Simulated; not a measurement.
Reactions of Br₂H₂Si, SMILES `Br[SiH2]Br`.

Calculated with an electronic-structure code (gas phase, PBE0-D4/def2-TZVP geometries, no zero-point term in ΔE). CBS: MP2 limit from def2 TZ/QZ plus the TZ coupled-cluster correction, frozen cores. This one scheme is used for every species, atoms too. DFT in def2-TZVPP. No spin–orbit coupling; open shells (•) take unrestricted orbitals. Spin–orbit coupling would lower the free atoms: a little for Si; clearly for Br. For Br outer-core shells are correlated without core-valence functions, so the limit isn't a true one: a few kJ/mol of doubt a bond, and 10 to 20 or more in all where bonds break to atoms. Scalar relativity is left out up to krypton. One conformer a species, not always the lowest.

| reaction | CCSD/CBS(def2) (kJ/mol) | revPBE-D4 (kJ/mol) | CCSD(T)/def2-SVP (kJ/mol) | LDA (SPW92) (kJ/mol) |
| --- | --- | --- | --- | --- |
| `Br[SiH2]Br` + `OBF` → `OB(F)[SiH2]Br` + HBr | 114 | 96 | 99 | 91 |
| `Br[SiH2]Br` → `Br[Si]Br` + H₂ | 166 | 132 | 153 | 163 |
| `Br[SiH2]Br` → HBr + `[SiH]Br` | 283 | 269 | 255 | 294 |
| `Br[SiH2]Br` + `N=C(Br)C=O` → `Br[SiH](Br)Br` + `N=CC=O` | -124 | -104 | -112 | -102 |
| `Br[SiH2]Br` + `BO` → `BO[SiH2]Br` + HBr | 1 | 13 | 4 | 9 |
| `Br[SiH2]Br` + `N[SiH3]` → `[SiH3]N[SiH2]Br` + HBr | 20 | 22 | 8 | 18 |
| `Br[SiH2]Br` + `O[CH2][Zn][F]` → `OC[SiH2]Br` + `[F][Zn][Br]` | -78 | -52 | -87 | -51 |
| `Br[SiH2]Br` → 2 Br• + 2 H• + Si• | 1367 | 1334 | 1251 | 1531 |

Problem. Give the CCSD(T)/CBS values in the same order. (Estimate.)

Solution. Computed: 112, 160, 284, -122, 3, 20, -73, 1387 kJ/mol.

Largest T1 diagnostic: 0.016, for `O[CH2][Zn][F]`.

Wall times of runs on species here (2 to 10 atoms): revPBE-D4/def2-TZVPP single point (17 runs), 0.1 to 2.2 s each; PBE0-D4/def2-TZVPP single point (17 runs), 0.05 to 2.8 s each; CCSD(T)/def2-TZVPP single point (15 runs), 0.1 s to 2 min each; PBE0-D4/def2-TZVP vibrational analysis (17 runs), 0.15 s to 2.6 min each. They ran on 2 to 4 threads of various AMD EPYC, Arm Neoverse and Intel Xeon processors (where recorded). Some hosts were shared, so the times are rough. The program was a development build.
